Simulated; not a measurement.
Bonds to the group Y in adamantane-like cage (HSn)3(YSn)O6. Isolated molecules, 0 K electronic values unless said otherwise. Each species was relaxed from one start; no search for lower structures was made at this level. In the def2 sets, heavy atoms carry core potentials. Strings in code marks are SMILES.

Method: PBE-D3(BJ)/def2-SVP // B3LYP-D3(BJ)/def2-SVP. All candidates: neutral, multiplicity 1.

The HOMO comes out as -6.26 eV, the HOMO–LUMO gap is 3.74 eV and the LUMO is -2.52 eV.

Q: Identify which member has these values.
(A) adamantane-like cage (HSn)3(n-butylSn)O6
(B) adamantane-like cage (HSn)3(trifluoromethylSn)O6
(C) adamantane-like cage (HSn)3(benzylSn)O6
(D) adamantane-like cage (HSn)3(2,2,2-trifluoroethylSn)O6

A: A, adamantane-like cage (HSn)3(n-butylSn)O6. The others give adamantane-like cage (HSn)3(benzylSn)O6: -5.98 eV, 3.35 eV, -2.63 eV; adamantane-like cage (HSn)3(trifluoromethylSn)O6: -6.64 eV, 3.66 eV, -2.98 eV; adamantane-like cage (HSn)3(2,2,2-trifluoroethylSn)O6: -6.53 eV, 3.74 eV, -2.80 eV
